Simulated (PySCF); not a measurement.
The aim was a calculation of C$_{3}$H$_{7}$O$_{2}$ (SMILES CC([O])CO), doublet, at a GFN2-xTB geometry with CASSCF(5,6)/STO-3G (PySCF).

Input for PySCF:
```python
from pyscf import gto, scf, mcscf
import numpy

mol = gto.M(
    atom='''
C     1.167437    1.093645    0.004006
C     0.521585   -0.302531    0.140585
O     0.995087   -1.067838    1.088108
C    -1.031502   -0.232437    0.092942
O    -1.430954    0.282873   -1.153783
H     0.972751    1.651578    0.917061
H     2.242490    1.002011   -0.120588
H     0.735214    1.612695   -0.845215
H     0.774272   -0.808134   -0.830444
H    -1.356233    0.420174    0.915486
H    -1.434422   -1.238676    0.265091
H    -2.392260    0.288006   -1.201185
''',
    basis='sto-3g',
    charge=0,
    spin=1,
    verbose=4,
)

mf = scf.ROHF(mol)
mf.kernel()
mc = mcscf.CASSCF(mf, 6, 5)
mc.fix_spin_(ss=0.75)
mc.max_cycle_macro = 1
mc.kernel()
occ = numpy.linalg.eigvalsh(mc.fcisolver.make_rdm1(mc.ci, mc.ncas, mc.nelecas))[::-1]
ss = mc.fcisolver.spin_square(mc.ci, mc.ncas, mc.nelecas)[0]
print('natural occupations', occ.round(4), ' <S^2>', round(ss, 4))
```

What the program printed (banner, timings and long lists left out):

```
CAS (3e+2e, 6o), ncore = 18, nvir = 8
max_cycle_macro = 1
max_cycle_micro = 4
conv_tol = 1e-07
conv_tol_grad = None
orbital rotation max_stepsize = 0.02
orbital rotation threshold for CI restart = 0.01
augmented hessian ah_max_cycle = 30
augmented hessian ah_conv_tol = 1e-12
augmented hessian ah_linear dependence = 1e-14
augmented hessian ah_level shift = 1e-08
augmented hessian ah_start_tol = 2.5
augmented hessian ah_start_cycle = 3
augmented hessian ah_grad_trust_region = 3
kf_trust_region = 3
kf_interval = 4
ci_response_space = 4
ci_grad_trust_region = 3
with_dep4 0
natorb = False
canonicalization = True
sorting_mo_energy = False
ao2mo_level = 2
internal_rotation = False
******** <class 'pyscf.fci.addons.SpinPenaltyFCISolver'> ********
max. cycles = 50
conv_tol = 1e-08
davidson only = True
linear dependence = 1e-12
level shift = 0.001
max iter space = 12
nroots = 1
pspace_size = 400
spin = None
CASCI E = -263.929455859873  S^2 = 0.7500000
Set conv_tol_grad to 0.000316228
macro iter   1 ( 21 JK    4 micro), CASSCF E = -263.933820870054  dE = -4.36501018e-03  S^2 = 0.7500000
               |grad[o]|=0.00397  |grad[c]|=0.0312  |ddm|=0.0313  |maxRot[o]|=0.286
1-step CASSCF not converged,   1 macro ( 21 JK   4 micro) steps
CASSCF canonicalization
Density matrix diagonal elements [1.99887185e+00 1.99311488e+00 1.00001259e+00 1.70794027e-03
 2.90354393e-03 3.38919884e-03]
CASSCF energy = -263.933820870054
CASCI E = -263.933820870054  E(CI) = -5.49622238027621  S^2 = 0.7500000
natural occupations [1.9989e+00 1.9931e+00 1.0000e+00 6.4000e-03 1.2000e-03 5.0000e-04]  <S^2> 0.75
```

Problem. What went wrong, and how is it mended?

Solution. max_cycle_macro is too small. The run doesn't converge: `1-step CASSCF not converged,   1 macro ( 21 JK   4 micro) steps`. Mend: leave the default.
```diff
 mc.fix_spin_(ss=0.75)
-mc.max_cycle_macro = 1
 mc.kernel()
```
The mended run converges to -263.96217 Eh.
